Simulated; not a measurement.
Breaking the Ge2–H3 bond in GaGeH5 (SMILES [GaH2][GeH3]) (multiplicity 1 held, fragments rigid). Energies count from the point at 1.541 Å.
Geometry at that point (charge 0, multiplicity 1):
```xyz
7

Ga    -1.23044    -0.07769    -0.29200
Ge     1.15730     0.07023     0.27369
H      1.98202    -1.14288    -0.19966
H      1.78713     1.32897    -0.36154
H      1.35930     0.19977     1.79857
H     -2.21720     1.04515     0.20263
H     -1.80127    -1.26983    -1.14606
```

Restricted levels (R-, RO-) in cc, def2 and unpolarised 6-31G sets keep to the state of the molecule at rest. Active spaces are followed from a long bond inwards. Curves can end on different states.

Cores are frozen in the correlated methods. Filled d and f shells under p-block atoms count as core.

The values were computed with an electronic-structure code (Gaussian orbitals). Each number belongs to the level named beside it.

R-PBE/cc-pVTZ gives 108.03 kcal/mol for the energy at R = 4.932 Å.

### Question
Predict the shift from PBE, with its sign, for: R-r2SCAN/cc-pVTZ, R-wB97X-V/cc-pVTZ, R-MP2/cc-pVTZ, R-CCSD(T)/cc-pVTZ, SC-NEVPT2 on CASSCF(2,2)/cc-pVTZ, FIC-MRCISD+Q on CASSCF(2,2)/cc-pVTZ.

### Answer
R-r2SCAN/cc-pVTZ 8.91; R-wB97X-V/cc-pVTZ 40.44; R-MP2/cc-pVTZ 9.92; R-CCSD(T)/cc-pVTZ -36.94; SC-NEVPT2 on CASSCF(2,2)/cc-pVTZ -26.66; FIC-MRCISD+Q on CASSCF(2,2)/cc-pVTZ -23.30 kcal/mol. 3 of 6 lie above PBE; the widest gap is to R-wB97X-V/cc-pVTZ. Restricted coupled cluster breaks down on a bond stretched this far: the R-CCSD(T) value, which falls below both multireference levels, is a failure of the method and not the bond's true energy.

Doubts at one or more of the structures used: a restricted determinant that unrestricted orbitals would lower (R-PBE/cc-pVTZ, R-r2SCAN/cc-pVTZ, R-wB97X-V/cc-pVTZ, R-MP2/cc-pVTZ, R-CCSD(T)/cc-pVTZ); other coupled-cluster roots lie near (R-CCSD(T)/cc-pVTZ); T1 above 0.05 (R-CCSD(T)/cc-pVTZ).

The program is an electronic-structure code.
